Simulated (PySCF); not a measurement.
Molfile (atoms numbered from 1):
```
Br2Cl2Si
     RDKit          3D

  5  4  0  0  0  0  0  0  0  0999 V2000
   -0.2729    1.8744   -0.7567 Cl  0  0  0  0  0  0  0  0  0  0  0  0
   -0.0124    0.0162    0.0058 Si  0  0  0  0  0  4  0  0  0  0  0  0
   -1.1708   -0.1925    1.6551 Cl  0  0  0  0  0  0  0  0  0  0  0  0
    2.0897   -0.2595    0.5511 Br  0  0  0  0  0  0  0  0  0  0  0  0
   -0.5999   -1.4705   -1.4908 Br  0  0  0  0  0  0  0  0  0  0  0  0
  1  2  1  0
  2  3  1  0
  2  4  1  0
  2  5  1  0
M  END
```

Geometry: PBE0-D3(BJ)/def2-TZVP; GIAO absolute shieldings from PySCF 2.14.0 with density-fitted response routines, gas phase, non-relativistic, averaged over equivalent atoms.

At B97-2/pcSseg-2 (255 basis functions, 58 s wall time on 1 thread of an Arm Neoverse N1, shared host):
```
  atoms  σ (ppm)
Cl1/Cl3    730.2
    Si2    320.9
Br4/Br5   2183.2
```

What do these become at KT3/pcSseg-2?

Answers


```json
{"atoms": "Cl1/Cl3", "σ at KT3/pcSseg-2": "710.8", "change": "-19.4"}
{"atoms": "Si2", "σ at KT3/pcSseg-2": "337.2", "change": "+16.3"}
{"atoms": "Br4/Br5", "σ at KT3/pcSseg-2": "2136.5", "change": "-46.7"}
```

The largest change is at Br4/Br5 (bromine bonded to Si). Cost: 255 basis functions, 61 s wall time on 1 thread of an Arm Neoverse N1, shared host.

Relativistic effects, spin–orbit coupling among them, are left out; they matter for Br and for the light atoms bonded to it.
